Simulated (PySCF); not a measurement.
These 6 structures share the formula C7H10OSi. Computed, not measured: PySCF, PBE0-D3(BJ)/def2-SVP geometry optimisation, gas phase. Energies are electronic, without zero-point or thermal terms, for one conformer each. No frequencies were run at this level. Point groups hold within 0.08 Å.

Problem. Order them by energy at this level, lowest first, and give relative energies in kcal/mol.
A. `[CH2:1]=[C:2]1[CH:3]=[CH:4]/[C:5]1=[C:6](/[CH3:7])[O:8][SiH3:9]` with C5–C6–O8–Si9 163°
B. `[CH:1]#[C:2][SiH2:3][O:4]/[CH:5]=[CH:6]\[CH2:7][CH:8]=[CH2:9]` with C2–Si3–O4–C5 -46°, Si3–O4–C5–C6 -161°, C5–C6–C7–C8 -115°, C6–C7–C8–C9 -119°
C. `[CH:1]#[C:2][C:3]1=[CH:4][C@@H:5]([CH3:6])[Si@H:7]([OH:8])[CH2:9]1` with C5–Si7–O8–H -62°, C3–C4–C5–C6 -110°, C4–C5–Si7–O8 103°, C5–Si7–C9–C3 15°, C2–C3–C9–Si7 169°
D. `[CH:1]#[C:2][C@@H:3]1[CH2:4][Si@@H:5]1/[CH:6]=[CH:7]\[O:8][CH3:9]` with C4–Si5–C6–C7 135°, C6–C7–O8–C9 175°
E. `[SiH3:1][O:2][C:3]1=[CH:4][CH:5]=[CH:6][C:7]12[CH2:8][CH2:9]2` with Si1–O2–C3–C4 1°
F. `[cH:1]1[cH:2][o:3][c:4]([C@@H:5]2[CH2:6][CH2:7][SiH2:8]2)[cH:9]1` with O3–C4–C5–C6 52°, C4–C5–C6–C7 -150°, C5–C6–C7–Si8 23°, C6–C7–Si8–C5 -19°, C4–C5–Si8–C7 140°

Solution. E (0.0), F (0.4), C (1.2), A (27.6), B (38.4), D (68.2).

As drawn, the lowest has an Si–O bond and a quaternary carbon, which the highest lacks; the highest has a C≡C bond and an Si–C bond, which the lowest lacks. Neighbours under 2.5 kcal/mol apart ([SiH3]OC1=CC=CC12CC2 and c1coc([C@@H]2CC[SiH2]2)c1; c1coc([C@@H]2CC[SiH2]2)c1 and C#CC1=C[C@@H](C)[Si@H](O)C1) can change places with a better method, another conformer or zero-point energy.

```json
{"SMILES": "[SiH3]OC1=CC=CC12CC2", "E (Eh)": "-636.59037", "E rel (kcal/mol)": "0.0", "dipole (D)": "0.80", "point group": "Cs", "A, B, C (MHz)": "2397, 1063, 788.4"}
{"SMILES": "c1coc([C@@H]2CC[SiH2]2)c1", "E (Eh)": "-636.58968", "E rel (kcal/mol)": "0.4", "dipole (D)": "0.63", "point group": "C1", "A, B, C (MHz)": "3627, 803.7, 797.9"}
{"SMILES": "C#CC1=C[C@@H](C)[Si@H](O)C1", "E (Eh)": "-636.58852", "E rel (kcal/mol)": "1.2", "dipole (D)": "0.95", "point group": "C1", "A, B, C (MHz)": "2136, 968.4, 751.0"}
{"SMILES": "C=C1C=C/C1=C(/C)O[SiH3]", "E (Eh)": "-636.54636", "E rel (kcal/mol)": "27.6", "dipole (D)": "1.17", "point group": "C1", "A, B, C (MHz)": "3190, 754.4, 618.7"}
{"SMILES": "C#C[SiH2]O/C=C\\CC=C", "E (Eh)": "-636.52910", "E rel (kcal/mol)": "38.4", "dipole (D)": "1.84", "point group": "C1", "A, B, C (MHz)": "4040, 475.1, 451.7"}
{"SMILES": "C#C[C@@H]1C[Si@@H]1/C=C\\OC", "E (Eh)": "-636.48162", "E rel (kcal/mol)": "68.2", "dipole (D)": "3.74", "point group": "C1", "A, B, C (MHz)": "3272, 622.3, 549.0"}
```

Problem. As an exercise, what shares would exp(−E/RT) give at 1000 K from these electronic energies alone (no entropy, no degeneracies)?

Solution. RT = 1.987 kcal/mol: [SiH3]OC1=CC=CC12CC2 42.3 %, c1coc([C@@H]2CC[SiH2]2)c1 34.1 %, C#CC1=C[C@@H](C)[Si@H](O)C1 23.6 %, C=C1C=C/C1=C(/C)O[SiH3] under 0.1 %, C#C[SiH2]O/C=C\CC=C under 0.1 %, C#C[C@@H]1C[Si@@H]1/C=C\OC under 0.1 %.

Time and hardware: 6 timed runs behind this (PBE0-D3(BJ)/def2-SVP geometry optimisation; inputs of 19 atoms) took 4 to 8 min of wall time each (median 5.5 min), on one thread of Arm Neoverse N1 or Intel Xeon at 2.7 GHz (where recorded). Some hosts were shared with other jobs.
